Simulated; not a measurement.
Consider the redistribution: `N[SiH2][GaH2]` + `CB[SiH2]SC` → `CS[SiH2][SiH2]N` + `C[BH][GaH2]`.

Isolated molecules relaxed with PBE0-D4/def2-TZVP; ΔE leaves out vibrations. CCSD(T)/CBS adds triple-zeta CCSD(T) − MP2 to the extrapolated MP2 energy (def2 sets, frozen cores). DFT in def2-TZVPP. B3LYP here is the variant with VWN-RPA as its local correlation; programs differ in this. For Ga outer-core shells are correlated without core-valence functions, which leaves a few kJ/mol of doubt a bond. Scalar relativity is left out up to krypton. Each species was taken in one conformer, which may not be the lowest.

Task: Is it downhill or uphill in electronic energy at CCSD(T)/CBS, and by how much? (Best estimate.)

Result: the program gave: Uphill: ΔE = +7.2 kJ/mol.

Task: What do these levels give: PBE-D4, r2SCAN-D4, PBE0-D4, ωB97M-V, PBE, r2SCAN, B3LYP, HF/def2-TZVPP, MP2/def2-TZVPP, MP2/def2-QZVPP, SCS-MP2/def2-QZVPP, CCSD/CBS(def2)? (An estimate is asked.)

Result: the program gave: PBE-D4 6.6, r2SCAN-D4 7.6, PBE0-D4 8.1, ωB97M-V 9.7, PBE 10.0, r2SCAN 8.6, B3LYP 13.5, HF/def2-TZVPP 18.5, MP2/def2-TZVPP 8.4, MP2/def2-QZVPP 7.1, SCS-MP2/def2-QZVPP 9.4, CCSD/CBS(def2) 8.6 kJ/mol.

Largest T1 diagnostic among the species: 0.013.

The D4 term adds −5.4 kJ/mol with B3LYP and −3.1 kJ/mol with PBE0; it sums over pairs of atoms, weighted by their polarisabilities, and B3LYP, whose exchange is more repulsive, gets the larger term. In def2-TZVPP, CCSD(T) changes the Hartree–Fock value by −8.8 kJ/mol (the triples alone add −1.3 kJ/mol) and MP2 changes it by −10.1 kJ/mol.

Wall-clock times of runs on species here (9 to 14 atoms): PBE0-D4/def2-TZVPP single point (4 runs), 2 to 4.8 s each on 2 to 4 threads, plus one NVIDIA H100 GPU for one of the runs; PBE0-D4/def2-TZVP vibrational analysis (3 runs), 79 s to 4.3 min each on 2 to 4 threads. They ran on AMD EPYC 7R13 or Arm Neoverse V2 (where recorded). Some hosts and some GPUs were shared, and the program was a development build.
